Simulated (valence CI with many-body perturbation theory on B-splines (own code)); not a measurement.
Questions on Og CIV

Calculated by valence CI with perturbative core correlation (CI+MBPT): five valence electrons over a frozen Dirac-Fock core [Ne], a basis of 9 s, 9 p, 8 d, 6 f, 3 g, 1 h functions for each j, with the one-electron correlation potential Σ1, the two-electron term Σ2, the three-electron term Σ3, Breit, model QED; selected CI, second order for the rest, scaled by the run's own slope (own B-spline code, finite nucleus).

The last digits are not significant, and no measured levels were compared; by estimate large intervals hold to a few tenths of a per cent, small ones and those within an open d or f shell to about a per cent. Among the levels kept, up to 1600 cm⁻¹ of a level comes from second order outside the variational space, and about a tenth of that is noise between levels of different J, which matters for small intervals. The start configuration was taken from a lighter ion of the sequence.

Levels are named by their leading jj configuration (3d3/2^4 stands for four electrons in 3d with j = 3/2), which in mixed levels can hold well under half, so a name can repeat and another be missing.

Rates and lifetimes use the calculated energies. Strong lines usually hold to 10 to 20 %, long lifetimes can be off by a factor of two.

What is the ground level?

(3s^2 3p1/2^2 3p3/2) J=3/2, composition 50 % 3s2.3p3 2P° + 28 % 3s2.3p3 2D° + 23 % 3s2.3p3 4S°, g = 1.298.

Among levels below 397.83 Ry, which E1 lines absorb most strongly from the ground level?

to (3s^2 3p1/2 3p3/2 3d3/2) J=3/2 at 0.2712 nm, f = 0.839; to (3s^2 3p1/2 3p3/2 3d3/2) J=5/2 at 0.2729 nm, f = 0.607; to (3s^2 3p1/2 3p3/2 3d3/2) J=1/2 at 0.2715 nm, f = 0.285.

What is the ionisation energy?

18191 eV.

What are the static dipole polarisabilities of the lowest levels?

(3s^2 3p1/2^2 3p3/2) J=3/2 0.000185 (tensor 8.4e-06) bohr³, of which the core gives 4.87e-06.

How well does LS coupling describe the low levels?

Among the lowest 20 levels the leading LS term, summed over configurations, holds 51 % on average. For single configurations the figures are 49 % in LS and 94 % in jj coupling. Terms mix most in the J = 5/2 level at 352.75 Ry, where the leading one holds 29 %.

Time and hardware: the run behind this needed 33 s on one thread of Arm Neoverse V1. The host was shared, so the time is rough.
